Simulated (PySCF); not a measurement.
Calculation: PBE-D3(BJ)/def2-TZVP // PBE0-D3(BJ)/def2-TZVP in PySCF. Isolated molecules, 0 K electronic values unless said otherwise. One relaxed conformer stands for a flexible species; it need not be the lowest. Excitations are Tamm–Dancoff values on a coarser integration grid. The basis has no diffuse functions, so Rydberg states are missing or too high.

Reference species (SMILES): `O=S(O)(O)=[OH+]` (O–S–O–H torsion -40°, O–S–O–H torsion -40°) (charge +1, multiplicity 1).

* **HOMO**: -14.69 eV
* **S1 oscillator strength**: 0.003
* **S1 excitation (TDA)**: 8.20 eV
* **HOMO–LUMO gap**: 8.06 eV

Changed species: `O=S(=O)(O)[OH2+]` (not the most basic site) (proton added at O4; the reference has proton added at O1).

Question: Predict the effect on the HOMO, S1 oscillator strength, S1 excitation (TDA) and HOMO–LUMO gap.

Answer: the HOMO goes up by 0.24 eV, to -14.45 eV; the S1 oscillator strength is nearly the same; the S1 excitation (TDA) decreases by 1.85 eV, to 6.35 eV; the HOMO–LUMO gap decreases by 1.85 eV, to 6.21 eV.
